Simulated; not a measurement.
Values are calculated unless marked as measured or tabulated.
Ionisation ladder of lawrencium, from Lr XXIII to Lr XLIV. Each ion is in the ground configuration listed by NIST, and IE = E(next ion) - E(this ion). Level of theory: scalar-relativistic Kohn-Sham, BLYP, spin-polarised, spherical densities, finite nucleus; open shells are filled with parallel spins first (spin-orbit coupling, left out, can overturn this in heavy ions); Fermi nuclear charge, rms radius 5.95 fm (estimated from 0.836 A^(1/3) + 0.57 fm) (a radial shooting solver on a logarithmic mesh with Libxc functionals).

species	configuration	E (hartree)	IE, Delta-SCF (eV)	-e(HOMO) (eV)	HOMO	<r> HOMO (bohr)	IE, NIST (eV)	kind	error (eV)
Lr XXIII	[Hg] 5f1	-37326.8471	509.93	482.56	5f up	0.727	510	theory	-0.1
Lr XXIV	[Xe] 4f14 5d10 5f1 6s1	-37308.1074	536.03	509.67	5f up	0.722	540	theory	-4.0
Lr XXV	[Xe] 4f14 5d10 5f1	-37288.4088	551.58	536.19	5f up	0.716	560	theory	-8.4
Lr XXVI	[Xe] 4f14 5d10	-37268.1385	754.89	738.33	5d	0.640	745	theory	+9.9
Lr XXVII	[Xe] 4f14 5d9	-37240.3969	789.41	772.73	5d down	0.635	779	theory	+10.4
Lr XXVIII	[Xe] 4f14 5d8	-37211.3868	824.19	807.40	5d down	0.630	814	theory	+10.2
Lr XXIX	[Xe] 4f14 5d7	-37181.0985	859.21	842.33	5d down	0.625	852	theory	+7.2
Lr XXX	[Xe] 4f14 5d6	-37149.5230	894.48	877.50	5d down	0.621	888	theory	+6.5
Lr XXXI	[Xe] 4f14 5d5	-37116.6516	939.47	921.96	5d up	0.616	922	theory	+17.5
Lr XXXII	[Xe] 4f14 5d4	-37082.1269	976.09	958.48	5d up	0.611	985	theory	-8.9
Lr XXXIII	[Xe] 4f14 5d3	-37046.2562	1013.0	995.25	5d up	0.607	1020	theory	-7.0
Lr XXXIV	[Xe] 4f14 5d2	-37009.0309	1050.0	1032.2	5d up	0.603	1061	theory	-11.0
Lr XXXV	[Xe] 4f14 5d1	-36970.4440	1087.2	1069.4	5d up	0.599	1098	theory	-10.8
Lr XXXVI	[Xe] 4f14	-36930.4914	1312.9	1294.1	5p	0.555	1280	theory	+32.9
Lr XXXVII	[Kr] 4d10 4f14 5s2 5p5	-36882.2450	1352.7	1334.0	5p down	0.552	1320	theory	+32.7
Lr XXXVIII	[Kr] 4d10 4f14 5s2 5p4	-36832.5343	1392.5	1373.9	5p down	0.549	1360	theory	+32.5
Lr XXXIX	[Kr] 4d10 4f14 5s2 5p3	-36781.3597	1442.0	1422.8	5p up	0.546	1410	theory	+32.0
Lr XL	[Kr] 4d10 4f14 5s2 5p2	-36728.3677	1483.0	1463.8	5p up	0.543	1570	theory	-87.0
Lr XLI	[Kr] 4d10 4f14 5s2 5p1	-36673.8696	1523.7	1504.7	5p up	0.540	1620	theory	-96.3
Lr XLII	[Kr] 4d10 4f14 5s2	-36617.8735	1781.0	1760.1	5s	0.492	1760	theory	+21.0
Lr XLIII	[Kr] 4d10 4f14 5s1	-36552.4246	1829.8	1808.6	5s up	0.490	1810	theory	+19.8
Lr XLIV	[Kr] 4d10 4f14	-36485.1815	2178.9	2140.9	4f	0.276	2010	theory	+168.9

Reference values: NIST Atomic Spectra Database (exp. = measured, semi-emp. = semi-empirical, theory = theoretical value adopted there). The ionisation energy per charge of the ion left behind rises most, in proportion, at Lr XXVI ([Xe] 4f14 5d10), from 22.063 to 29.034 eV. Open shells are spherical and high-spin; term and fine-structure splittings are not resolved. Spin-orbit splitting is averaged out at the scalar-relativistic level.

Time and hardware: 23 timed runs behind this took 0.2 to 0.32 s of wall time each (median 0.27 s), on one thread (processor not recorded).
